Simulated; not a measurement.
The same ligand exchange along the group Mg, Zn, Cd.

Gas-phase electronic energies from the program, PBE0-D4/def2-TZVP geometries. CBS: MP2 limit from def2 TZ/QZ plus the TZ coupled-cluster correction, frozen cores. This one scheme is used for every species. DFT in def2-TZVPP. def2 core potentials past Kr. For Cd, Mg outer-core shells are correlated without core-valence functions, which leaves a few kJ/mol of doubt a bond. Scalar relativity is left out up to krypton. Each species was taken in one conformer, which may not be the lowest.

| reaction | ωB97X-V (eV) | PBE-D4 (eV) | CCSD(T)/def2-SVP (eV) | B2PLYP (eV) | CCSD(T)/CBS(def2) (eV) |
| --- | --- | --- | --- | --- | --- |
| `C[CH2][Mg][NH2]` + CH₃OH → `C[O][Mg][NH2]` + `CC` | -1.59 | -1.46 | -1.80 | -1.62 | -1.56 |
| `C[CH2][Zn][NH2]` + CH₃OH → `C[O][Zn][NH2]` + `CC` | -0.63 | -0.55 | -0.70 | -0.65 | -0.61 |
| `C[CH2][Cd][NH2]` + CH₃OH → `C[O][Cd][NH2]` + `CC` | -0.38 | -0.32 | -0.42 | -0.37 | -0.31 |

Largest T1 diagnostic: 0.016, for `C[O][Zn][NH2]`.

Wall times of runs on species here: CCSD(T)/def2-TZVPP single point (6 runs), 6 s to 3.3 min each. They ran on 2 to 4 threads of various Arm Neoverse and Intel Xeon processors (where recorded). Some shared hosts; development build.
